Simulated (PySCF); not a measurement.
Isomers of C4H10Zn (singlet state), mass 122.007 u with the commonest isotopes. Level of theory: PySCF, PBE0-D3(BJ)/def2-SVP geometry optimisation, gas phase. One conformer each, none proved a minimum here; rigid rotors.

**Question.** Order these by rotational constant C, largest first.
A. ZnMe(nPr) (`CC[CH2][Zn][CH3]`)
B. ZnMe(iPr) (`[CH3][Zn][CH](C)C`)
C. diethylzinc, `C[CH2][Zn][CH2]C`

**Answer.** B (1511 MHz), C (1285 MHz), A (1123 MHz).

**Question.** Order these by rotational constant A, largest first.
A. `C[CH2][Zn][CH2]C` (diethylzinc)
B. ZnMe(nPr) (`CC[CH2][Zn][CH3]`)
C. ZnMe(iPr) (`[CH3][Zn][CH](C)C`)

**Answer.** B (18591 MHz), A (15166 MHz), C (7538 MHz).

**Question.** Order these by out-of-plane moment Σ m c² = (Ia + Ib − Ic)/2, smallest first.
A. diethylzinc, `C[CH2][Zn][CH2]C`
B. `[CH3][Zn][CH](C)C` (ZnMe(iPr))
C. ZnMe(nPr) (`CC[CH2][Zn][CH3]`)

**Answer.** C (6.28 u·Å²), A (7.63 u·Å²), B (10.72 u·Å²).

```csv
SMILES,point group,Ia (u·Å²),Ib (u·Å²),Ic (u·Å²),κ,μa (D),μb (D),μc (D)
[CH3][Zn][CH](C)C,near Cs,67.04,288.92,334.52,-0.92,0.11,0.00,0.14
CC[CH2][Zn][CH3],near Cs,27.18,435.27,449.89,-1.00,0.09,0.07,0.01
C[CH2][Zn][CH2]C,C2,33.32,375.09,393.15,-0.99,0.00,0.00,0.05
```

Timing: 3 timed runs behind this (PBE0-D3(BJ)/def2-SVP geometry optimisation; inputs of 15 atoms) took 56 to 73 s of wall time each, on one thread of Arm Neoverse V1. The hosts were shared, so the times are rough.
